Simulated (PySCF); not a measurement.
NO, charge -1, singlet, at a GFN2-xTB geometry (a state made from the parent by changing its charge) (in this run its highest filled SCF level lies above zero, so its values depend strongly on the basis, on diffuse functions most of all); DF-B3LYP/STO-3G (PySCF).

Here is a job for PySCF.
```python
from pyscf import gto, scf, dft

mol = gto.M(
    atom='''
N    -0.000000   -0.000000   -0.690493
O     0.000000    0.000000    0.604181
''',
    basis='sto-3g',
    charge=-1,
    spin=0,
    verbose=4,
)

mf = dft.RKS(mol)
mf.xc = 'b3lyp'
mf = mf.density_fit(auxbasis='def2-universal-jkfit')
mf.kernel()
```

Output, abridged:

```
PySCF version 2.14.0

[INPUT] verbose = 4
[INPUT] num. atoms = 2
[INPUT] num. electrons = 16
[INPUT] charge = -1
[INPUT] spin (= nelec alpha-beta = 2S) = 0
[INPUT] symmetry False subgroup None
[INPUT] Mole.unit = angstrom
[INPUT] Symbol           X                Y                Z      unit          X                Y                Z       unit  Magmom
[INPUT]  1 N      0.000000000000   0.000000000000  -0.690493000000 AA    0.000000000000   0.000000000000  -1.304842660929 Bohr   0.0
[INPUT]  2 O      0.000000000000   0.000000000000   0.604181000000 AA    0.000000000000   0.000000000000   1.141736619666 Bohr   0.0

nuclear repulsion = 22.8891008945263
number of shells = 6
number of NR pGTOs = 30
number of NR cGTOs = 10
basis = sto-3g
ecp = {}

******** <class 'pyscf.df.df_jk.DFRKS'> ********
method = DFRKS
initial guess = minao
damping factor = 0
level_shift factor = 0
DIIS = <class 'pyscf.scf.diis.CDIIS'>
diis_start_cycle = 1
diis_space = 8
diis_damp = 0
SCF conv_tol = 1e-09
SCF conv_tol_grad = None
SCF max_cycles = 50
direct_scf = False
XC library pyscf.dft.libxc version 7.1.2
    S. Lehtola, C. Steigemann, M. J. T. Oliveira, and M. A. L. Marques,  SoftwareX 7, 1–5 (2018)
XC functionals = b3lyp
    P. J. Stephens, F. J. Devlin, C. F. Chabalowski, and M. J. Frisch,  J. Phys. Chem. 98, 11623 (1994)
radial grids:
    Treutler-Ahlrichs [JCP 102, 346 (1995); DOI:10.1063/1.469408] (M4) radial grids

becke partition: Becke, JCP 88, 2547 (1988); DOI:10.1063/1.454033
pruning grids: <function nwchem_prune>
grids dens level: 3
symmetrized grids: False
atomic radii adjust function: <function treutler_atomic_radii_adjust>
small_rho_cutoff = 0
Set gradient conv threshold to 3.16228e-05
Initial guess from minao.
tot grids = 27984
******** <class 'pyscf.df.df.DF'> ********
auxbasis = def2-universal-jkfit
init E= -128.093202454591

WARN: HOMO -0.083836724955832 == LUMO -0.0838367249558286

cycle= 1 E= -127.864065697896  delta_E= 0.229  |g|= 0.23  |ddm|= 2.37
  HOMO = 0.46838492934244  LUMO = 0.525426737399073  gap/eV = 1.55219
cycle= 2 E= -127.774651965338  delta_E= 0.0894  |g|= 0.599  |ddm|= 0.837
  HOMO = 0.460214412568731  LUMO = 0.522509219724188  gap/eV = 1.69513
cycle= 3 E= -127.881429983087  delta_E= -0.107  |g|= 0.0101  |ddm|= 0.584
  HOMO = 0.460945285173199  LUMO = 0.523615060233571  gap/eV = 1.70533
cycle= 4 E= -127.881457400402  delta_E= -2.74e-05  |g|= 0.00217  |ddm|= 0.00877
  HOMO = 0.460921365524378  LUMO = 0.52359604278866  gap/eV = 1.70546
cycle= 5 E= -127.881458728028  delta_E= -1.33e-06  |g|= 2.02e-05  |ddm|= 0.00219
  HOMO = 0.460933134211114  LUMO = 0.523600732981931  gap/eV = 1.70527
cycle= 6 E= -127.881458728231  delta_E= -2.03e-10  |g|= 2.43e-06  |ddm|= 4.73e-05
  HOMO = 0.460933184884843  LUMO = 0.523600939778547  gap/eV = 1.70528
Extra cycle  E= -127.881458728224  delta_E= 6.85e-12  |g|= 5.29e-06  |ddm|= 7.7e-06
converged SCF energy = -127.881458728224
```
